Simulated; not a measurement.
All-electron atom: Pa2+ in [Rn] 5f2 6d1.

Method: Dirac Kohn-Sham, PBE, spin-unpolarised, spherical densities, point nucleus; open shells fill j = l - 1/2 first; computed with a radial shooting solver on a logarithmic mesh with Libxc functionals.

Energy parts (eV):
| part | energy |
|---|---|
| total | -742908.23 |
| kinetic | 906387.79 |
| electron-nucleus | -1913100.38 |
| Hartree | 276562.18 |
| exchange-correlation | -12757.82 |

Orbitals (lengths in bohr, moments of r in powers of bohr; <r^-3> diverges for s and p1/2; r(max) is where P^2 peaks):
| orbital | occ. | eigenvalue (eV) | <1/r> | <r^4> | r(max) | <r^-3> |
|---|---|---|---|---|---|---|
| 1s1/2 | 2 | -112806.3 | 120.7 | 2.070e-07 | 0.008271 | - |
| 2s1/2 | 2 | -20988.85 | 30.41 | 0.00002828 | 0.04933 | - |
| 2p1/2 | 2 | -20226.61 | 30.30 | 0.00001625 | 0.03532 | - |
| 2p3/2 | 4 | -16599.00 | 22.50 | 0.00003017 | 0.04413 | 33950 |
| 3s1/2 | 2 | -5286.405 | 11.07 | 0.001007 | 0.1392 | - |
| 3p1/2 | 2 | -4941.294 | 10.96 | 0.0008570 | 0.1290 | - |
| 3p3/2 | 4 | -4107.873 | 8.902 | 0.001346 | 0.1465 | 8381 |
| 3d3/2 | 4 | -3561.480 | 8.805 | 0.0008547 | 0.1128 | 1489 |
| 3d5/2 | 6 | -3391.520 | 8.386 | 0.0009731 | 0.1174 | 1153 |
| 4s1/2 | 2 | -1345.819 | 4.739 | 0.02059 | 0.3101 | - |
| 4p1/2 | 2 | -1191.089 | 4.624 | 0.02107 | 0.3062 | - |
| 4p3/2 | 4 | -975.0637 | 3.916 | 0.03182 | 0.3404 | 2195 |
| 4d3/2 | 4 | -728.6474 | 3.735 | 0.03371 | 0.3284 | 364.8 |
| 4d5/2 | 6 | -688.8246 | 3.588 | 0.03781 | 0.3383 | 275.1 |
| 4f5/2 | 6 | -365.3297 | 3.315 | 0.04150 | 0.2888 | 67.23 |
| 4f7/2 | 8 | -355.0654 | 3.260 | 0.04390 | 0.2931 | 63.01 |
| 5s1/2 | 2 | -305.6756 | 2.090 | 0.3813 | 0.6473 | - |
| 5p1/2 | 2 | -246.3112 | 1.976 | 0.4630 | 0.6673 | - |
| 5p3/2 | 4 | -196.0863 | 1.716 | 0.7065 | 0.7391 | 508.3 |
| 5d3/2 | 4 | -109.4933 | 1.491 | 1.240 | 0.8027 | 69.00 |
| 5d5/2 | 6 | -102.0939 | 1.436 | 1.409 | 0.8265 | 51.31 |
| 6s1/2 | 2 | -58.0163 | 0.8784 | 9.348 | 1.387 | - |
| 6p1/2 | 2 | -41.0916 | 0.7758 | 15.24 | 1.519 | - |
| 6p3/2 | 4 | -32.8988 | 0.6706 | 25.27 | 1.711 | 80.04 |
| 5f5/2 | 2 | -15.0922 | 0.8769 | 18.67 | 1.103 | 5.003 |
| 5f7/2 | 0 | -14.3756 | 0.8531 | 21.30 | 1.126 | 4.543 |
| 6d3/2 | 1 | -14.2457 | 0.4593 | 122.2 | 2.298 | 6.032 |
| 6d5/2 | 0 | -13.6104 | 0.4409 | 141.4 | 2.388 | 4.387 |

The highest occupied level is 6d3/2 at -14.246 eV. The configuration is held as typed, so some empty levels lie below it. The density falls to 0.001 e/bohr^3 at r = 4.09 bohr.

Run time: the run behind this needed 0.31 s (wall time) on one thread (processor not recorded).
